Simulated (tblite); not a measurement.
All values are computed: GFN2-xTB (tblite) harmonic vibrations without scaling, gas phase. The method is semi-empirical: single wavenumbers can be off by several per cent or more. Modes of hydrogen on silicon can be 10 to 20 % off. One conformer each. Thermal functions are those of the rigid rotor and harmonic oscillator, without mixing of conformers.

Question: Order these by their heat capacity Cp at 500 K, highest first (J/(mol K)).
A. `C=Cc1n[nH]c(O[SiH3])n1`
B. `C1=C[C@H](C2CCC2)[SiH2][SiH2]1`
C. `C#C/C=C(/C[SiH3])[SiH](C)C`
D. `[SiH2]1CC/C(=C\[SiH2]C)[C@H]1F`
E. `C[SiH2]C1=CC[SiH2][C@H]1[SiH2]F`

Answer: C (311.8), E (309.1), D (291.7), B (288.9), A (223.5).

| SMILES | atoms | mass (u) | symmetry number | modes under 300 cm⁻¹ | ZPE (kJ/mol) | S translation (J/(mol K)) | S rotation | S vibration | S | Cp |
| --- | --- | --- | --- | --- | --- | --- | --- | --- | --- | --- |
| C#C/C=C(/C[SiH3])[SiH](C)C | 23 | 154.06 | 1 | 12 | 456.1 | 182.4 | 134.1 | 323.9 | 640.5 | 311.8 |
| C[SiH2]C1=CC[SiH2][C@H]1[SiH2]F | 22 | 176.03 | 1 | 10 | 406.3 | 184.1 | 136.1 | 303.9 | 624.1 | 309.1 |
| C[SiH2]/C=C1\CC[SiH2][C@@H]1F | 22 | 160.05 | 1 | 9 | 435.2 | 182.9 | 134.4 | 268.8 | 586.2 | 291.7 |
| C1=C[C@H](C2CCC2)[SiH2][SiH2]1 | 23 | 154.06 | 1 | 6 | 478.5 | 182.4 | 132.5 | 239.6 | 554.5 | 288.9 |
| C=Cc1n[nH]c(O[SiH3])n1 | 16 | 141.04 | 1 | 6 | 284.8 | 181.3 | 130.5 | 191.5 | 503.3 | 223.5 |

Entropies and Cp are for 500 K and 1 bar.

Timing: 5 timed runs behind this (GFN2-xTB harmonic vibrations; inputs of 16 to 23 atoms) needed 0.98 to 2.1 s of wall time each (median 1.3 s), on one thread of various Arm Neoverse processors. The hosts were shared with other jobs.
